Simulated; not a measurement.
Trend from Tl3+ to U3+: ionisation energy by Delta-SCF between NIST ground configurations, and size. Calculated with a radial shooting solver on a logarithmic mesh with Libxc functionals: scalar-relativistic Kohn-Sham, LDA (Slater exchange, Perdew-Wang correlation), spin-polarised, spherical densities, point nucleus; open shells are filled with parallel spins first (spin-orbit coupling, left out, can overturn this in heavy ions).

species       configuration  IE (eV)  NIST (eV)       kind  -e(HOMO) (eV)  outermost  <r> outermost (bohr)
Tl3+         [Xe] 4f14 5d10   51.900      51.14       exp.    44.602 (5d)         5d                  1.34
Pb3+     [Xe] 4f14 5d10 6s1   43.412     42.333       exp.    38.380 (6s)         6s                  2.08
Bi3+                   [Hg]   45.673       45.4       exp.    40.476 (6s)         6s                  2.01
Po3+               [Hg] 6p1   35.212         36     theory    30.740 (6p)         6p                  2.35
At3+               [Hg] 6p2   38.040     39.650  semi-emp.    33.293 (6p)         6p                  2.25
Rn3+               [Hg] 6p3   40.721         37     theory    35.750 (6p)         6p                  2.15
Fr3+               [Hg] 6p4   41.292         39     theory    36.359 (6p)         6p                  2.07
Ra3+               [Hg] 6p5   44.145         41     theory    38.953 (6p)         6p                  1.99
Ac3+                   [Rn]   46.873         45  semi-emp.    41.460 (6p)         6p                  1.92
Th3+               [Rn] 5f1   29.667      28.65       exp.    23.169 (5f)         6p                  1.87
Pa3+               [Rn] 5f2   31.659       30.9  semi-emp.    24.959 (5f)         6p                  1.83
U3+                [Rn] 5f3   33.516         37       exp.    26.618 (5f)         6p                  1.79

Reference values: NIST Atomic Spectra Database (exp. = measured, semi-emp. = semi-empirical, theory = theoretical value adopted there). Open shells are spherical and high-spin; term and fine-structure splittings are not resolved. Spin-orbit splitting is averaged out at the scalar-relativistic level.

Run times: 24 timed runs behind this needed 0.21 to 0.27 s of wall time each (median 0.24 s), on one thread (processor not recorded).
